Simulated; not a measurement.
Reactions of AlClFH3Si, SMILES `[F][AlH][SiH2]Cl`.

Isolated molecules relaxed with PBE0-D4/def2-TZVP; ΔE leaves out vibrations. CCSD(T)/CBS is the MP2 limit (def2-TZVPP, def2-QZVPP) plus CCSD(T) − MP2 in def2-TZVPP, frozen cores. This one scheme is used for every species. For Ge outer-core shells are correlated without core-valence functions, which leaves a few kJ/mol of doubt a bond. Scalar relativity is left out up to krypton. Each species was taken in one conformer, which may not be the lowest. Close contacts that the SMILES don't draw, and that count in the energies: Cl···Al 2.56 Å in `C[CH]([AlH2])[SiH2]Cl`.

Q: Order these by ΔE at CCSD(T)/CBS, lowest first. (An estimate is asked.)
A. `[F][AlH][SiH2]Cl` + `BN([SiH3])C=C` → `BN([SiH3])[SiH2]Cl` + `C=[CH][AlH][F]`
B. `[F][AlH][SiH2]Cl` + `O=C=[N][GeH3]` → `O=C=N[SiH2]Cl` + `[F][AlH][GeH3]`
C. `[F][AlH][SiH2]Cl` + `C[SiH](N)Cl` → `C[SiH](Cl)N[SiH2]Cl` + `[F][AlH2]`
D. `[F][AlH][SiH2]Cl` + `N[SiH2]N[SiH2]O` → `N[SiH2][NH][AlH][F]` + `O[SiH2][SiH2]Cl`
E. `[F][AlH][SiH2]Cl` + CH₄ → `C[SiH2][AlH][F]` + HCl
F. `[F][AlH][SiH2]Cl` + `C=C(F)Cl` → `C=[C](Cl)[AlH][F]` + `F[SiH2]Cl`
G. `[F][AlH][SiH2]Cl` → `F[SiH2][AlH][Cl]`
H. `[F][AlH][SiH2]Cl` + `C[CH]([AlH2])BF` → `C[CH]([AlH2])[SiH2]Cl` + `F[BH][AlH][F]`

A: F (-237.4 kJ/mol), A (-110.8 kJ/mol), B (-82.7 kJ/mol), C (-71.2 kJ/mol), D (-21.9 kJ/mol), G (-4.5 kJ/mol), H (+44.0 kJ/mol), E (+101.4 kJ/mol).

Largest T1 diagnostic: 0.015, for `O=C=[N][GeH3]`.

Wall-clock times of runs on species here (2 to 13 atoms): PBE0-D4/def2-TZVPP single point (23 runs), 0.2 to 5.5 s each on 2 to 4 threads, plus one NVIDIA H100 GPU for 2 of the runs; PBE0-D4/def2-TZVP vibrational analysis (18 runs), 1.5 s to 3.4 min each on 2 to 4 threads, plus one NVIDIA H100 GPU for 2 of the runs. They ran on various AMD EPYC, Arm Neoverse and Intel Xeon processors (where recorded). Some hosts and some GPUs were shared with other jobs. The program was a development build.
